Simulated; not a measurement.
Reactions of `[OH][GeH]1[O][SiH2]1`.

Gas-phase electronic energies from the program, PBE0-D4/def2-TZVP geometries. CCSD(T)/CBS adds triple-zeta CCSD(T) − MP2 to the extrapolated MP2 energy (def2 sets, frozen cores). This one scheme is used for every species. def2 core potentials past Kr. For Br, Ge, Sn outer-core shells are correlated without core-valence functions, which leaves a few kJ/mol of doubt a bond. Scalar relativity is left out up to krypton. One conformer a species, not always the lowest.

```
                                                                                             reaction  MP2/CBS(def2) (kJ/mol)  CCSD/CBS(def2) (kJ/mol)  CCSD(T)/CBS(def2) (kJ/mol)
`[OH][GeH]1[O][SiH2]1` + `[F][Sn]([F])([Cl])[Br]` → `[F][GeH]1[O][SiH2]1` + `[OH][Sn]([F])([Cl])[Br]`                      -5                       -4                          -4
                               `[OH][GeH]1[O][SiH2]1` + `NC1BN1` → `[NH2][GeH]1[O][SiH2]1` + `OC1BN1`                      33                       30                          31
                                    `[OH][GeH]1[O][SiH2]1` + `BCBC` → `[O]1[SiH2][GeH2]1` + `BCB(C)O`                    -103                     -106                        -106
               `[OH][GeH]1[O][SiH2]1` + `C=C[Si](C)(O)F` → `[CH3][GeH]1[O][SiH2]1` + `C=C[Si](O)(O)F`                     -70                      -72                         -70
                     `[OH][GeH]1[O][SiH2]1` + `C[SiH](O)CF` → `F[CH2][GeH]1[O][SiH2]1` + `C[SiH](O)O`                     -70                      -70                         -69
```

Largest T1 diagnostic: 0.014, for `[OH][GeH]1[O][SiH2]1`.

Wall times of runs on species here (5 to 13 atoms): PBE0-D4/def2-TZVP relaxation (16 runs), 15 s to 3.7 min each on 2 to 4 threads, plus one NVIDIA H100 GPU for one of the runs; PBE0-D4/def2-TZVP vibrational analysis (12 runs), 66 s to 3.3 min each on 2 to 4 threads. They ran on various AMD EPYC, Arm Neoverse and Intel Xeon processors (where recorded). Some hosts and some GPUs were shared with other jobs. The program was a development build.
